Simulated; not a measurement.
Computed with an electronic-structure code on PBE0-D4/def2-TZVP structures; ΔE is electronic, products minus reactants. CCSD(T)/CBS is the MP2 limit (def2-TZVPP, def2-QZVPP) plus CCSD(T) − MP2 in def2-TZVPP, frozen cores. DFT in def2-TZVPP. HSE06 is defined as in plane-wave codes. def2 core potentials past Kr. For I outer-core shells are correlated without core-valence functions, which leaves a few kJ/mol of doubt a bond. Each species was taken in one conformer, which may not be the lowest. Close contacts that the SMILES don't draw, and that count in the energies: I···B 2.66 Å in `BB(C)I`.

Consider the redistribution: `C=C[SiH](O)Cl` + `BB(C)I` → `C=C[SiH](O)I` + `BB(C)Cl`.

CCSD(T)/CBS gives +2.5 kcal/mol.

**Question.** Another level gave +0.6 kcal/mol. Which?
A. HSE06/def2-TZVPP
B. PBE-D4/def2-TZVPP
C. CAM-B3LYP/def2-TZVPP
D. HF/def2-TZVPP

**Answer.** C. CAM-B3LYP 0.6, HSE06 2.7, HF/def2-TZVPP -3.0, PBE-D4 3.9 kcal/mol.

Largest T1 diagnostic among the species: 0.012.

From PBE to PBE0 (25 % exact exchange), in def2-TZVPP and without D4, ΔE moves by −1.1 kcal/mol. In def2-TZVPP, CCSD(T) changes the Hartree–Fock value by +5.7 kcal/mol (the triples alone add +1.1 kcal/mol) and MP2 changes it by +6.1 kcal/mol. Leaving LDA and LC-ωPBE aside and taking each functional with its dispersion term where it has one, the values, not all of them listed here, spread over 3.6 kcal/mol, from BHLYP-D4 to PBE-D4. LDA lies +1.7 kcal/mol from PBE without D4.

CCSD(T)/CBS has its own doubt, a few kJ/mol and more with outer-core shells, so smaller differences from it don't rank the levels.

Wall times of runs on species here (9 to 10 atoms): PBE-D4/def2-TZVPP single point (4 runs), 1.9 to 2.9 s each; PBE0-D4/def2-TZVPP single point (4 runs), 2.2 to 3.3 s each; PBE0-D4/def2-TZVP relaxation (4 runs), 26 to 60 s each; PBE0-D4/def2-TZVP vibrational analysis (4 runs), 1.8 to 2.5 min each. They ran on 2 to 4 threads of various Arm Neoverse and Intel Xeon processors (where recorded). Some hosts were shared, and the program was a development build.
